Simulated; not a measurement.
C10H24F2N6Zr⁺, that is cis-ZrF2(guanMe)2 with one electron fewer. Total charge 1; doublet. Geometry PBE-D4/def2-SVP; atoms count from 1.

```xyz
43

Zr   -1.128   -0.960   -1.383
F    -0.582   -1.552   -3.132
F    -2.977   -1.477   -1.231
N     0.469    0.678   -1.160
C     1.821    0.785   -0.686
C    -0.409    1.717   -1.248
N    -0.073    3.038   -1.200
C     1.156    3.551   -1.804
C    -0.962    4.049   -0.634
N    -1.662    1.215   -1.372
C    -2.823    1.951   -1.822
H     1.964    1.622    0.031
H     2.548    0.923   -1.520
H     2.105   -0.170   -0.197
H     1.643    2.776   -2.420
H     0.899    4.396   -2.477
H     1.874    3.924   -1.043
H    -1.735    3.578   -0.003
H    -1.454    4.671   -1.412
H    -0.364    4.722    0.014
H    -3.530    1.244   -2.298
H    -3.376    2.429   -0.984
H    -2.558    2.742   -2.555
N     0.231   -2.432   -0.383
C     0.722   -3.739   -0.759
C     0.112   -1.969    0.886
N     0.718   -2.489    1.992
C     2.021   -3.146    1.931
C     0.062   -2.515    3.298
N    -0.704   -0.878    0.875
C    -0.805    0.081    1.940
H     0.484   -4.512    0.003
H     1.822   -3.750   -0.928
H     0.258   -4.031   -1.722
H     2.546   -2.885    0.996
H     2.640   -2.782    2.777
H     1.947   -4.252    2.012
H    -1.000   -2.232    3.209
H     0.562   -1.850    4.033
H     0.096   -3.552    3.694
H    -1.046    1.074    1.505
H    -1.641   -0.153    2.637
H     0.126    0.161    2.541
```

In the def2 sets Zr takes a core potential; there is no spin–orbit coupling. Single mean-field runs in def2-TZVP are fitted with def2-universal-jkfit. The name describes the singlet; other states may take another shape.

**Question.** Estimate the Mulliken populations of the heavy atoms from the PBE0/def2-TZVP orbitals of the program.

**Answer.** 
```csv
atom,charge (e),spin (α − β),d electrons
Zr1,1.47,-0.06,1.73
F2,-0.45,0.00,–
F3,-0.45,0.00,–
N4,-0.35,0.34,–
C5,-0.34,-0.02,–
C6,0.41,-0.06,–
N7,-0.07,0.00,–
C8,-0.33,0.00,–
C9,-0.34,0.00,–
N10,-0.40,0.21,–
C11,-0.33,-0.01,–
N24,-0.40,0.21,–
C25,-0.33,-0.01,–
C26,0.41,-0.06,–
N27,-0.07,0.00,–
C28,-0.34,0.00,–
C29,-0.33,0.00,–
N30,-0.35,0.34,–
C31,-0.34,-0.02,–
```
Mulliken values depend strongly on the basis.

**Question.** Where does the spin sit?

**Answer.** Summed by element: Zr -0.06, F 0.00, N 1.11, C -0.19, H 0.14, of 1 unpaired in all. Largest on single atoms: N30 0.34, N4 0.34, N24 0.21.

**Question.** And the Mayer bond orders between heavy atoms (over 0.3)?

**Answer.** Zr1–F2 0.94 (1.93 Å); Zr1–F3 0.94 (1.93 Å); Zr1–N4 0.51 (2.30 Å); Zr1–N10 0.59 (2.24 Å); Zr1–N24 0.59 (2.24 Å); Zr1–N30 0.51 (2.30 Å); N4–C5 0.97 (1.44 Å); N4–C6 1.12 (1.36 Å); C6–N7 1.33 (1.36 Å); C6–N10 1.20 (1.36 Å); N7–C8 0.92 (1.46 Å); N7–C9 0.92 (1.46 Å); N10–C11 0.96 (1.45 Å); N24–C25 0.96 (1.45 Å); N24–C26 1.20 (1.36 Å); C26–N27 1.33 (1.36 Å); C26–N30 1.12 (1.36 Å); N27–C28 0.92 (1.46 Å); N27–C29 0.92 (1.46 Å); N30–C31 0.97 (1.44 Å).
